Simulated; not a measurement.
Consider the substitution at a C–N bond: `BN(C=C)[SiH2][SiH3]` + `CCO` → `C=COCC` + `BN[SiH2][SiH3]`.

Program: an electronic-structure code. Geometries: PBE0-D4/def2-TZVP. ΔE: electronic, gas phase. CCSD(T)/CBS is the MP2 limit (def2-TZVPP, def2-QZVPP) plus CCSD(T) − MP2 in def2-TZVPP, frozen cores. Functionals use def2-TZVPP. Each species was taken in one conformer, which may not be the lowest.

`BN(C=C)[SiH2][SiH3]`:

Cartesian coordinates in Å:
```
B -0.958 -1.955 -1.007
N -0.609 -0.902 -0.140
C -0.046 -1.183 1.113
C 0.272 -0.291 2.047
Si -0.794 0.789 -0.639
Si 1.292 1.860 -0.763
H -1.431 -1.704 -2.075
H -0.768 -3.082 -0.649
H 0.127 -2.241 1.282
H 0.713 -0.621 2.977
H 0.098 0.773 1.935
H -1.684 1.499 0.321
H -1.445 0.759 -1.969
H 1.195 2.972 -1.748
H 1.713 2.432 0.543
H 2.323 0.895 -1.229
```

`CCO`:

Cartesian coordinates in Å:
```
C 0.708 -0.289 -0.499
C -0.178 0.307 0.574
O -1.474 0.619 0.104
H 1.715 -0.471 -0.113
H 0.781 0.384 -1.355
H 0.312 -1.247 -0.850
H 0.239 1.252 0.927
H -0.229 -0.367 1.440
H -1.875 -0.188 -0.229
```

`C=COCC`:

Cartesian coordinates in Å:
```
C 0.483 2.008 0.810
C 1.149 1.205 -0.016
O 0.788 -0.008 -0.465
C -0.454 -0.512 -0.012
C -0.664 -1.869 -0.630
H 0.922 2.961 1.071
H -0.478 1.762 1.239
H 2.113 1.486 -0.428
H -0.443 -0.572 1.084
H -1.253 0.183 -0.299
H -0.678 -1.800 -1.719
H 0.133 -2.555 -0.337
H -1.617 -2.287 -0.299
```

`BN[SiH2][SiH3]`:

Cartesian coordinates in Å:
```
B 1.890 0.840 1.141
N 0.645 1.002 0.525
Si 0.062 0.169 -0.900
Si -1.759 -1.213 -0.379
H 2.678 0.075 0.664
H 2.145 1.465 2.131
H 0.004 1.653 0.960
H -0.369 1.165 -1.921
H 1.196 -0.623 -1.437
H -1.349 -2.284 0.569
H -2.838 -0.408 0.258
H -2.305 -1.841 -1.612
```

CCSD(T)/CBS gives -0.1 kcal/mol.

(1) Another level gave -0.9 kcal/mol. Which?
A. BLYP/def2-TZVPP
B. BHLYP/def2-TZVPP
C. PBE-QIDH/def2-TZVPP
D. r2SCAN0/def2-TZVPP

Largest T1 diagnostic among the species: 0.014.

## Answers

(1) C. PBE-QIDH -0.9, BHLYP -3.3, r2SCAN0 -2.0, BLYP -4.3 kcal/mol.

From BLYP to BHLYP (50 % exact exchange), in def2-TZVPP and without D4, ΔE moves by +1.0 kcal/mol. At CCSD(T), def2-SVP lies −1.5 kcal/mol from the extrapolated value and def2-TZVPP −0.4 kcal/mol. In def2-TZVPP, CCSD(T) changes the Hartree–Fock value by +3.7 kcal/mol (the triples alone add +0.5 kcal/mol) and MP2 changes it by +4.6 kcal/mol.

CCSD(T)/CBS has its own doubt, a few kJ/mol and more with outer-core shells, so smaller differences from it don't rank the levels.

Wall times of runs on species here (9 to 16 atoms): PBE0-D4/def2-TZVPP single point (4 runs), 2.2 to 12 s each on 2 to 4 threads, plus one NVIDIA H100 GPU for one of the runs; MP2/def2-QZVPP single point (4 runs), 11 to 27 s each on 2 to 4 threads, plus one NVIDIA H100 GPU for one of the runs; PBE0-D4/def2-TZVP relaxation (4 runs), 14 to 47 s each on 2 to 4 threads, plus one NVIDIA H100 GPU for one of the runs; PBE0-D4/def2-TZVP vibrational analysis (4 runs), 63 s to 2.7 min each on 2 to 4 threads, plus one NVIDIA H100 GPU for one of the runs. They ran on Arm Neoverse V1 or Arm Neoverse V2 (where recorded). Some hosts and some GPUs were shared, so the times are rough. The program was a development build.
